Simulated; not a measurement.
Trial structure: ZrBr3 (intended: SMILES [Br][Zr]([Br])[Br]), positions of Zr1 and Br4 exchanged.

```xyz
4

Zr     1.9046    -0.7564     0.9767
Br    -1.6832    -1.4705    -0.4275
Br     0.1088     1.9005    -1.2229
Br    -0.3302     0.3263     0.6737
```
Charge 0, spin multiplicity 2.

Q: Where does a relaxation with PBE/def2-TZVP with def2 ECPs, unrestricted as run take it?

A: After 15 energy evaluations the energy has fallen by 200.8 kcal/mol and the intended bonds are there. Against the start: No longer counted as bonds: Br2–Br4 (2.50 → 4.31 Å), Br3–Br4 (2.50 → 4.31 Å). Newly counted as bonds: Zr1–Br2 (3.92 → 2.49 Å), Zr1–Br3 (3.89 → 2.49 Å). The end point (D3h): minimum.

Final geometry:
Distances (Å): Zr1–Br2 2.488, Zr1–Br3 2.488, Zr1–Br4 2.488; angles (°): Br2–Zr1–Br3 120.0, Br2–Zr1–Br4 120.0, Br3–Zr1–Br4 120.0.

At the end point <S²> = 0.75. Spin–orbit coupling is left out, which matters for heavy atoms. The multiplicity was held at 2; other spin states were not compared, and one may lie lower. Bonds are judged by distance (1.2 times the sum of covalent radii, 1.32 for bridging hydrogen, 1.5 where pieces are held stiffly; atoms across a flat four-ring of two O, N, S or halogen bridges, and doubly bridged s-block atoms, are not joined).
